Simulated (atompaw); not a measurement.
**U: one change to a PAW (atompaw) potential, before and after**

```json
{"Element": "U (Z = 92)", "Generator": "atompaw 4.2.0.5", "Type": "PAW", "Functional": "PBEsol", "Relativity": "scalar-relativistic", "Frozen core": "[Rn]", "Valence charge": "6", "Reference configuration": "5f3 6d1 7s1 7p1", "Partial waves": "7s (bound): rc 3.00 bohr; 7s channel at 2.35 Ry: rc 3.00 bohr; 7p (bound): rc 3.00 bohr; 7p channel at 0.55 Ry: rc 3.00 bohr; 6d (bound): rc 3.00 bohr; 6d channel at 1.2 Ry: rc 3.00 bohr; 5f (bound): rc 2.00 bohr; 5f channel at 1.95 Ry: rc 3.00 bohr", "Local potential": "ultrasoft scheme with l = 4 at -0.5 Ry, radius 2.60 bohr", "Core correction": "smooth core density matched at 2.10 bohr", "Augmentation charge": "sinc compensation charge, radius 2.50 bohr; PAW radius 3.00 bohr; waves and projectors: custom polynom2 7 10 vanderbiltortho"}
```

All-electron outer shells of the reference configuration (PBEsol, scalar-relativistic, ld1.x):

```json
{"shell": "6s", "level (eV)": "-49.33", "outermost node (bohr)": "0.78", "outermost maximum (bohr)": "1.35"}
{"shell": "6p", "level (eV)": "-24.66", "outermost node (bohr)": "0.89", "outermost maximum (bohr)": "1.61"}
{"shell": "7s", "level (eV)": "-5.12", "outermost node (bohr)": "1.75", "outermost maximum (bohr)": "3.42"}
{"shell": "5f", "level (eV)": "-4.74", "outermost node (bohr)": "0.44", "outermost maximum (bohr)": "1.07"}
{"shell": "6d", "level (eV)": "-3.42", "outermost node (bohr)": "1.07", "outermost maximum (bohr)": "2.38"}
{"shell": "7p", "level (eV)": "-1.80", "outermost node (bohr)": "2.20", "outermost maximum (bohr)": "4.85"}
```

Change: wave 7p channel at 0.55 Ry: rc 3.00 bohr becomes 7p channel at 4.86 Ry: rc 3.00 bohr.

Cutoffs: the cutoffs (Ry, on a coarse ladder) from which the occupation-weighted sum of valence levels, in a spherical-Bessel basis at the reference potential, stays within 10 and 1 mRy of its value at 400 Ry; they do not see the model core or the augmentation charge, which bear on the density cutoff.

What does the change do?

The potential gets neither clearly harder nor softer (25 Ry and 110 Ry → 25 Ry and 110 Ry); both files keep a bound ghost (p, s); the range in which the p phases agree narrows (upper end 4.2 → -0.1).

```tsv
quantity	base	changed
cutoff, loose	25 Ry	25 Ry
cutoff, tight	110 Ry	110 Ry
bound ghosts	p, s	s, p
s: phases at 3.01 bohr within 0.05 rad from the reference energy up to (Ry; the scan ends near 5)	4.2	4.2
p: phases at 3.01 bohr within 0.05 rad from the reference energy up to (Ry; the scan ends near 5)	4.2	-0.1
d: phases at 3.01 bohr within 0.05 rad from the reference energy up to (Ry; the scan ends near 5)	to the end of the scan	to the end of the scan
f: phases at 3.01 bohr within 0.05 rad from the reference energy up to (Ry; the scan ends near 5)	to the end of the scan	to the end of the scan
lowest overlap eigenvalue by channel	s 0.33, p 0.71, d 0.87, f 0.80	s 0.33, p 0.70, d 0.87, f 0.80
```

 A true bound ghost makes a file unfit for plane-wave use even where its test errors are small: the radial tests pick states by their node count and pass the ghost by. The cutoffs see the waves, projectors and local potential, not the compensation charge or the core.

The phases are scanned on a grid, which can step over a narrow ghost, so a range of agreement may be shorter than given.

Of two timed runs behind this, the shorter took 9.8 s of wall time and the longer 10 s, on one thread (processor not recorded).
